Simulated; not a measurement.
Consider the ligand exchange at the Si–C bond: `FC(F)[SiH2][SiH3]` + `O=C(O)O` → `O=C(O)O[SiH2][SiH3]` + difluoromethane.

Program: an electronic-structure code. Geometries: PBE0-D4/def2-TZVP. ΔE: electronic, gas phase. CCSD(T)/CBS adds triple-zeta CCSD(T) − MP2 to the extrapolated MP2 energy (def2 sets, frozen cores). This one scheme is used for every species. Functionals use def2-TZVPP. B3LYP here is the variant with VWN-RPA as its local correlation; programs differ in this. One conformer a species, not always the lowest.

`FC(F)[SiH2][SiH3]`:

Z-matrix (Å, degrees):
```
C
F 1 1.367
Si 1 1.925 2 110.1
F 1 1.367 2 107.2 3 119.7
H 1 1.096 2 107.2 3 -125.4
Si 3 2.339 1 109.4 2 59.0
H 3 1.487 1 107.0 2 -179.4
H 3 1.487 1 107.0 2 -62.7
H 6 1.485 3 109.9 1 60.1
H 6 1.487 3 109.0 1 179.7
H 6 1.485 3 109.9 1 -60.8
```

`O=C(O)O`:

Cartesian coordinates in Å:
```
O -0.197 -0.959 0.881
C -0.018 -0.085 0.079
O -0.537 -0.040 -1.146
O 0.734 0.996 0.267
H -1.072 -0.837 -1.242
H 1.091 0.926 1.161
```

`O=C(O)O[SiH2][SiH3]`:

```xyz
12

O     0.826   -1.454    0.235
C     1.135   -0.635    1.068
O     2.242   -0.689    1.804
O     0.428    0.434    1.371
Si   -1.043    0.651    0.536
Si   -0.757    0.386   -1.772
H     2.712   -1.487    1.533
H    -2.033   -0.301    1.101
H    -1.412    2.032    0.929
H     0.642    0.737   -2.131
H    -1.068   -1.000   -2.196
H    -1.673    1.325   -2.479
```

`FCF`:

Z-matrix (Å, degrees):
```
C
F 1 1.351
F 1 1.351 2 108.6
H 1 1.093 2 108.8 3 118.2
H 1 1.094 2 108.8 3 -118.2
```

```csv
level,ΔE (kcal/mol),difference from CCSD(T)/CBS
PBE-D4,-22.4,4.3
r2SCAN-D4,-25.1,1.6
PBE0-D4,-24.2,2.5
B3LYP-D4,-26.0,0.7
ωB97X-V,-25.6,1.1
ωB97M-V,-25.6,1.1
B2PLYP,-26.5,0.2
PBE,-21.8,4.9
r2SCAN,-24.9,1.8
PBE0,-23.7,3.0
B3LYP,-25.0,1.7
HF/def2-TZVPP,-29.9,-3.2
MP2/def2-TZVPP,-28.0,-1.3
SCS-MP2/def2-TZVPP,-28.2,-1.5
CCSD/def2-TZVPP,-27.2,-0.5
CCSD(T)/def2-TZVPP,-26.9,-0.2
HF/def2-QZVPP,-30.3,-3.6
MP2/def2-QZVPP,-28.1,-1.4
SCS-MP2/def2-QZVPP,-28.2,-1.5
HF/CBS(def2),-30.3,-3.6
MP2/CBS(def2),-27.9,-1.2
CCSD/CBS(def2),-27.0,-0.3
CCSD(T)/CBS,-26.7,0
```

Largest T1 diagnostic among the species: 0.015.

The D4 term adds −1.0 kcal/mol with B3LYP and −0.6 kcal/mol with PBE0; it sums over pairs of atoms, weighted by their polarisabilities, and B3LYP, whose exchange is more repulsive, gets the larger term. From PBE to PBE0 (25 % exact exchange), in def2-TZVPP and without D4, ΔE moves by −1.9 kcal/mol.

CCSD(T)/CBS has its own doubt, a few kJ/mol and more with outer-core shells, so smaller differences from it don't rank the levels.

Wall-clock times of runs on species here (5 to 12 atoms): PBE-D4/def2-TZVPP single point (4 runs), 0.5 to 2.6 s each on 2 to 4 threads, plus one NVIDIA H100 GPU for one of the runs; B3LYP-D4/def2-TZVPP single point (4 runs), 0.65 to 4.7 s each on 2 to 4 threads, plus one NVIDIA H100 GPU for one of the runs; B97M-V/def2-TZVPP single point (2 runs), 1.3 to 4 s each on 2 threads; MP2/def2-QZVPP single point (3 runs), 3.3 to 21 s each on 2 to 4 threads, plus one NVIDIA H100 GPU for one of the runs; PBE0-D4/def2-TZVP relaxation (4 runs), 2.4 to 26 s each on 2 to 4 threads, plus one NVIDIA H100 GPU for one of the runs; PBE0-D4/def2-TZVP vibrational analysis (2 runs), 7 to 41 s each on 2 threads. They ran on various AMD EPYC and Arm Neoverse processors (where recorded). Some hosts and some GPUs were shared, and the program was a development build.
